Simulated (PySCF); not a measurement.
Telling isomers of C$_{7}$H$_{6}$F$_{2}$ apart by NMR

Theoretical values (PySCF 2.14.0 with density-fitted response routines): shieldings: GIAO PBE0/pcSseg-1, coordinates at the GFN2-xTB level. One computed conformer, non-relativistic Hamiltonian, gas phase, one averaged value for each set of equivalent atoms.

δ = σ(ref) − σ, references computed at the same level: $^{1}$H (σref 31.72) and $^{13}$C (σref 186.93) against TMS. Splittings of carbon signals by F and P are missing where no couplings were computed. Where no couplings were computed, multiplicities follow the n + 1 count of equivalent neighbours, and m marks all less simple cases (inequivalent or close neighbours, rings, F or P nearby). Shifts are as computed. Against solution values, carbons near 30 ppm lie about +3 ppm off and those near 130 ppm about +5 ppm. Of 1309 compounds with measured shifts, 239 miss one by over three times the rms of a fit or turn the order of signals round; such compounds aren't used in these exercises.

(1) Tabulate the signals of `C#CCC(=C)C=C(F)F`, `C=C(C)C#C/C(F)=C\F`, `FC(F)c1ccccc1` and their relative energies.

(2) What is the quickest way to tell C=C(C)C#C/C(F)=C\F from FC(F)c1ccccc1?

(3) What is the quickest way to tell C#CCC(=C)C=C(F)F from FC(F)c1ccccc1?

(4) What is the quickest way to tell C#CCC(=C)C=C(F)F from C=C(C)C#C/C(F)=C\F?

## Answers

(1) 
| SMILES | carbon types | δC | δH | E rel. (kcal/mol) |
| --- | --- | --- | --- | --- |
| C#CCC(=C)C=C(F)F | 3×C 2×CH 2×CH2 | 169.6, 140.9, 124.0, 91.1, 84.7, 80.6, 26.0 | 5.96 (br s, 1H), 5.50 (br s, 1H), 5.34 (m, 1H), 3.35 (d, 2H), 1.74 (t, 1H) | 79.6 |
| C=C(C)C#C/C(F)=C\F | 4×C 1×CH 1×CH2 1×CH3 | 160.4, 147.6, 133.3, 132.0, 115.3, 84.6, 25.7 | 7.87 (m, 1H), 5.86 (m, 1H), 5.78 (m, 1H), 2.10 (s, 3H) | 80.5 |
| FC(F)c1ccccc1 | 1×C 6×CH | 142.4, 136.5, 134.2, 133.0, 122.8 | 7.93 (m, 2H), 7.81 (m, 1H), 7.80 (m, 2H), 6.79 (m, 1H) | 0.0 |

Energies are electronic energies at PBE0/pcSseg-1 on these geometries, without zero-point or thermal terms, each for the one conformer computed, which needn't be the lowest.

(2) Count the carbon signals: 7 against 5. The first has a terminal =CH2 carbon at 132.0 ppm, the second an sp3 CH bonded to 2 F, on an aromatic ring at 122.8 ppm. Their most deshielded carbons lie at 160.4 and 142.4 ppm.

(3) Count the carbon signals: 7 against 5. The first has a terminal =CH2 carbon at 124.0 ppm, the second an aromatic CH at 136.5 ppm. Their most deshielded carbons lie at 169.6 and 142.4 ppm. In the proton spectra the most deshielded non-exchanging signals are 5.96 (br s, 1H) and 7.93 (m, 2H).

(4) Both give the same number of carbon signals, but DEPT or the intensities differ. The first has an alkene CH at 91.1 ppm, the second an alkene CH at 160.4 ppm. Their most deshielded carbons lie at 169.6 and 160.4 ppm. In the proton spectra the most deshielded non-exchanging signals are 5.96 (br s, 1H) and 7.87 (m, 1H).

Timing: 3 timed runs behind this (PBE0/pcSseg-1 NMR shielding; inputs of 15 atoms) took 25 to 49 s of wall time each, on one thread of Arm Neoverse N1 (where recorded). Some hosts were shared, so the times are rough.
